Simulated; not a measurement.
Species: Nd+. Configuration: [Xe] 4f4 6s1 (the NIST ground configuration). Calculated with a radial shooting solver on a logarithmic mesh with Libxc functionals: Dirac Kohn-Sham, LDA (Slater exchange, Perdew-Wang correlation), spin-unpolarised, spherical densities, point nucleus; open shells fill j = l - 1/2 first.

Normalised radial functions P(r) = r R(r) (large component), r in bohr:

r	4d5/2	4f5/2
0.0009755	0.0000	0.0000
0.001322	0.0000	0.0000
0.001792	0.0000	0.0000
0.002448	0.0001	0.0000
0.003317	0.0001	0.0000
0.004496	0.0003	0.0000
0.006093	0.0008	0.0000
0.008258	0.0019	0.0000
0.01128	0.0045	0.0000
0.01529	0.0103	0.0001
0.02072	0.0228	0.0003
0.02808	0.0489	0.0008
0.03806	0.1000	0.0024
0.052	0.1949	0.0068
0.07047	0.3422	0.0178
0.09551	0.5346	0.0439
0.1294	0.7080	0.0996
0.1754	0.7243	0.2047
0.2397	0.4115	0.3798
0.3248	-0.2347	0.6044
0.4402	-0.9509	0.8238
0.5966	-1.3097	0.9484
0.8085	-1.1300	0.9246
1.096	-0.6577	0.7762
1.497	-0.2467	0.5649
2.029	-0.0585	0.3661
2.75	-0.0076	0.2103
3.726	-0.0005	0.1055
5.05	0.0000	0.0438
6.899	0.0000	0.0128
9.35	0.0000	0.0024
12.67	0.0000	0.0002

4d5/2: eigenvalue -120.56 eV, 1 radial node at r = 0.294 bohr, <r> = 0.712 bohr, 90 % of the charge inside 1.07 bohr. 4f5/2: eigenvalue -8.007 eV, 0 radial nodes, <r> = 1.10 bohr, 90 % of the charge inside 1.96 bohr.

Cost: the run behind this took 0.17 s (wall time) on one thread (processor not recorded).
